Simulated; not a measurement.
`O[SiH](O)C[SiH](O)Cl` + `[OH][GeH3]` → `O[SiH](Cl)[O][GeH3]` + `C[SiH](O)O`  (ligand exchange at the Si–C bond)

Isolated molecules relaxed with PBE0-D4/def2-TZVP; ΔE leaves out vibrations. CCSD(T)/CBS is the MP2 limit (def2-TZVPP, def2-QZVPP) plus CCSD(T) − MP2 in def2-TZVPP, frozen cores. Functionals use def2-TZVPP. For Ge outer-core shells are correlated without core-valence functions, which leaves a few kJ/mol of doubt a bond. Scalar relativity is left out up to krypton. Each species was taken in one conformer, which may not be the lowest.

`O[SiH](O)C[SiH](O)Cl`:

Cartesian coordinates in Å:
```
O -1.384 -0.348 -1.818
Si -0.036 -0.895 -1.073
O 1.280 0.081 -1.349
C -0.192 -0.883 0.780
Si -0.092 0.824 1.505
O 1.312 1.543 1.110
Cl -1.710 1.887 0.731
H -1.794 0.433 -1.434
H 0.205 -2.233 -1.658
H 1.548 0.212 -2.260
H -1.136 -1.359 1.063
H 0.624 -1.473 1.213
H -0.238 0.893 2.971
H 1.615 1.318 0.219
```

`[OH][GeH3]`:

```xyz
6

O     0.445    1.260    0.313
Ge   -0.160   -0.402    0.083
H     0.686    1.683   -0.513
H    -0.481   -0.886    1.499
H     0.929   -1.270   -0.576
H    -1.418   -0.385   -0.806
```

`O[SiH](Cl)[O][GeH3]`:

Cartesian coordinates in Å:
```
O 0.557 1.813 0.441
Si -0.357 0.639 1.117
Cl -2.328 1.026 0.647
O 0.113 -0.782 0.536
Ge 0.459 -1.378 -1.115
H 0.176 2.688 0.357
H -0.258 0.612 2.584
H -0.003 -2.838 -1.119
H 1.972 -1.256 -1.329
H -0.330 -0.524 -2.118
```

`C[SiH](O)O`:

Cartesian coordinates in Å:
```
C 0.831 -0.373 1.005
Si -0.141 -0.114 -0.551
O -1.712 -0.371 -0.128
O 0.090 1.379 -1.205
H 0.498 0.309 1.792
H 0.701 -1.394 1.373
H 1.896 -0.203 0.831
H 0.266 -1.028 -1.647
H -2.364 -0.342 -0.829
H -0.065 2.139 -0.642
```

| level | ΔE (kJ/mol) |
| --- | --- |
| ωB97M-V | -95.0 |
| r2SCAN | -97.9 |
| HF/CBS(def2) | -134.9 |
| CCSD/CBS(def2) | -104.1 |

(1) What does CCSD(T)/CBS give? (An estimate is asked.)

Largest T1 diagnostic among the species: 0.011.

Answers

(1) The program gave: -98.7 kJ/mol. The listed levels differ from it by 3.7, 0.8, -36.2, -5.4 kJ/mol.

In def2-TZVPP, CCSD(T) changes the Hartree–Fock value by +33.3 kJ/mol (the triples alone add +5.4 kJ/mol) and MP2 changes it by +34.1 kJ/mol. The D4 term adds +10.2 kJ/mol with B3LYP and +5.7 kJ/mol with PBE0; it sums over pairs of atoms, weighted by their polarisabilities, and B3LYP, whose exchange is more repulsive, gets the larger term.

B3LYP here is the variant with VWN-RPA as its local correlation; programs differ in this.

CCSD(T)/CBS has its own doubt, a few kJ/mol and more with outer-core shells, so smaller differences from it don't rank the levels.

Wall times of runs on species here (6 to 14 atoms): PBE0-D4/def2-TZVPP single point (4 runs), 0.4 to 9.5 s each on 2 to 4 threads, plus one NVIDIA H100 GPU for one of the runs; B97M-V/def2-TZVPP single point (2 runs), 1.1 to 6 s each on 2 to 4 threads; MP2/def2-QZVPP single point (3 runs), 15 to 23 s each on 2 to 4 threads, plus one NVIDIA H100 GPU for one of the runs; CCSD(T)/def2-QZVPP single point, 29 s on 4 threads; PBE0-D4/def2-TZVP relaxation (4 runs), 2.2 s to 3 min each on 2 to 4 threads, plus one NVIDIA H100 GPU for one of the runs; PBE0-D4/def2-TZVP vibrational analysis (2 runs), 11 s to 1.9 min each on 2 to 4 threads. They ran on various AMD EPYC, Arm Neoverse and Intel Xeon processors (where recorded). Some hosts and some GPUs were shared with other jobs. The program was a development build.
